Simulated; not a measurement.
The structure below was handed to an optimiser as a first guess. SrF, multiplicity 2.

```xyz
2

Sr    -0.4589    -0.4521    -0.7083
F      0.4589     0.4521     0.7083
```
Charge 0, spin multiplicity 2.

Question: What does the optimisation end at, by B3LYP (VWN5)/def2-TZVP with def2 ECPs, unrestricted as run?

Answer: After 4 energy evaluations the energy has fallen by 7.12 kcal/mol and the intended bonds are there. The end point (C∞v): minimum.

Final geometry:
```xyz
2

Sr    -0.5030    -0.4955    -0.7763
F      0.5030     0.4955     0.7763
```

No other multiplicity that converged ends lower. At the end point <S²> = 0.75. Spin–orbit coupling is left out, which matters for heavy atoms. Bonds are judged by distance (1.2 times the sum of covalent radii, 1.32 for bridging hydrogen, 1.5 where pieces are held stiffly; atoms across a flat four-ring of two O, N, S or halogen bridges, and doubly bridged s-block atoms, are not joined).
